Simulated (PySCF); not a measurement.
Isomers of [C7H14P]+ side by side.

PySCF, CAM-B3LYP/def2-SVPD, density fitting, gas phase; each molecule at its own PBE0-D3(BJ)/def2-SVP geometry, one conformer. Singlet excitations by full TDDFT with frozen cores, triplets by Tamm–Dancoff TDDFT and ionisation energies by ΔSCF, from the lowest of the holes tried. 

Torsions of the conformers computed, which needn't be the lowest (atom-mapped SMILES):
- `[CH:1]#[C:2][CH2:3][PH+:4]([CH2:5][CH3:6])[CH2:7][CH3:8]`: C2–C3–P4–C5 177°, C3–P4–C5–C6 -57°, C3–P4–C7–C8 174°
- `[CH2:1]=[CH:2][P@@H+:3]([CH3:4])[CH:5]1[CH2:6][CH2:7][CH2:8]1`: C1–C2–P3–C4 123°, C2–P3–C5–C6 64°
- `[CH3:1][PH+:2]([CH:3]1[CH2:4][CH2:5]1)[CH:6]1[CH2:7][CH2:8]1`: C1–P2–C3–C4 -80°, C1–P2–C6–C7 153°
- `[CH2:1]=[CH:2][CH2:3][P@H+:4]([CH3:5])[C:6](=[CH2:7])[CH3:8]`: C1–C2–C3–P4 106°, C2–C3–P4–C5 -61°, C3–P4–C6–C7 -117°

The conformers of `CC1=CC[P+](C)(C)C1` aren't listed.

Reference: `C#CC[PH+](CC)CC`, with HOMO energy -13.29 eV, LUMO energy -2.82 eV, lowest singlet excitation 6.34 eV, lowest triplet excitation 5.25 eV, mean polarisability 100.1 au and vertical ionisation energy 14.22 eV.

Changes against it:

| molecule | Δ electronic energy (kcal/mol) | Δ HOMO energy (eV) | Δ LUMO energy (eV) | Δ lowest singlet excitation (eV) | Δ lowest triplet excitation (eV) | Δ mean polarisability (au) | Δ vertical ionisation energy (eV) |
| --- | --- | --- | --- | --- | --- | --- | --- |
| C=CC[P@H+](C)C(=C)C | -15.7 | +0.37 | -1.08 | +0.35 | -1.10 | +3.6 | -0.53 |
| CC1=CC[P+](C)(C)C1 | -52.0 | +0.79 | +0.02 | +0.41 | -1.03 | -3.4 | -1.05 |

Rows whose labels were lost:

| row | Δ electronic energy (kcal/mol) | Δ HOMO energy (eV) | Δ LUMO energy (eV) | Δ lowest singlet excitation (eV) | Δ lowest triplet excitation (eV) | Δ mean polarisability (au) | Δ vertical ionisation energy (eV) |
| --- | --- | --- | --- | --- | --- | --- | --- |
| P | -10.5 | -0.93 | -0.04 | +1.85 | +2.71 | -4.7 | +0.68 |
| Q | -12.3 | -0.63 | -1.31 | +0.76 | -1.00 | -1.1 | +0.37 |

Q: Which row belongs to which of `C=C[P@@H+](C)C1CCC1` and `C[PH+](C1CC1)C1CC1`?

A: P = `C[PH+](C1CC1)C1CC1` and Q = `C=C[P@@H+](C)C1CCC1`. P and Q are told apart most clearly by the lowest triplet excitation (+2.71 against -1.00 eV).

Q: Which row has the smallest HOMO–LUMO gap and which the largest, and does the HOMO or the LUMO shift more there?

A: Smallest, counted from the reference: `C=CC[P@H+](C)C(=C)C`, -1.45 eV (HOMO +0.37, LUMO -1.08), the larger shift being that of the LUMO. Largest: P, +0.89 eV (HOMO -0.93, LUMO -0.04), the larger shift being that of the HOMO.

Timing: 5 timed runs behind this (TDDFT CAM-B3LYP/def2-SVPD; inputs of 22 atoms) took 2.3 to 12 min of wall time each (median 5.7 min), on one thread of various AMD EPYC and Arm Neoverse processors. The hosts were shared with other jobs.
